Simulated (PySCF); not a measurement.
This PySCF input asks for the NMR shieldings of SMILES C#C[SiH2][Ge@H]([CH3])[NH][SiH3], C3H11GeNSi2; the geometry comes from GFN2-xTB.

```python
import basis_set_exchange as bse
import numpy as np
from pyscf import gto, dft
from pyscf.prop import nmr

atoms = """
C    -3.283501    1.432090    0.581347
C    -2.429697    1.348110   -0.262468
Si   -1.075603    1.135763   -1.507936
Ge    0.144057   -0.801435   -0.930081
C    -0.816801   -2.151505    0.157919
N     1.658796   -0.399752    0.043984
Si    2.881007    0.757124   -0.323317
H    -4.038125    1.521462    1.310215
H    -0.257433    2.353746   -1.480326
H    -1.722561    1.004079   -2.820521
H     0.721700   -1.516706   -2.156555
H    -1.208723   -1.696469    1.065475
H    -0.157820   -2.968420    0.441268
H    -1.655980   -2.568668   -0.392456
H     1.590490   -0.636078    1.021311
H     4.075767    0.359455    0.424249
H     3.074195    0.707346   -1.772885
H     2.491474    2.126176    0.059599
"""
names = dict.fromkeys(["C", "Si", "Ge", "N", "H"], "pcSseg-1")
basis = {el: gto.basis.parse(bse.get_basis(n, elements=[el], fmt="nwchem")) for el, n in names.items()}
mol = gto.M(atom=atoms, basis=basis, charge=0, verbose=0)
mf = dft.RKS(mol, xc="PBE0")
mf.grids.level = 2
mf.grids.alignment = dft.numint.BLKSIZE   # the property module wants whole blocks of grid points
mf.conv_tol = 1e-9
mf.kernel()

calc = nmr.RKS(mf)   # GIAO
C = mf.mo_coeff
Co = C[:, mf.mo_occ > 0]
resp = mf.gen_response(singlet=True, hermi=2)
def vind(x):   # induced exchange potential for any number of trial vectors
    d = np.einsum("pi,xij,qj->xpq", C, 2 * x.reshape(-1, C.shape[1], Co.shape[1]), Co, optimize=True)
    return np.einsum("xpq,pi,qj->xij", resp(d - d.transpose(0, 2, 1)), C, Co, optimize=True).ravel()
mo1, _ = nmr.rhf.solve_mo1(calc, with_cphf=vind)
sigma = calc.kernel(mo1)
for i, s in enumerate(sigma):   # ppm
    print("%2d %-2s %9.2f" % (i, mol.atom_pure_symbol(i), np.trace(s) / 3))
```

Problem. Give the expected output.

Solution. 
```
 0 C      80.34
 1 C     103.23
 2 Si    448.80
 3 Ge   1393.65
 4 C     187.06
 5 N     274.47
 6 Si    404.37
 7 H      29.72
 8 H      27.15
 9 H      27.46
10 H      26.43
11 H      30.82
12 H      30.97
13 H      31.22
14 H      33.11
15 H      26.87
16 H      27.19
17 H      26.77
```

These numbers come from an equivalent density-fitted implementation of the same equations, which agrees with the script to about 0.01 ppm for H and up to a few tenths of a ppm for heavy atoms, so last digits may differ.

Relativistic effects, spin–orbit coupling among them, are left out; they matter for Ge and for the light atoms bonded to it.

Size and cost of the density-fitted run: 212 basis functions, 100 s wall time on 1 thread of an Arm Neoverse N1, shared host; peak memory 1 GiB.
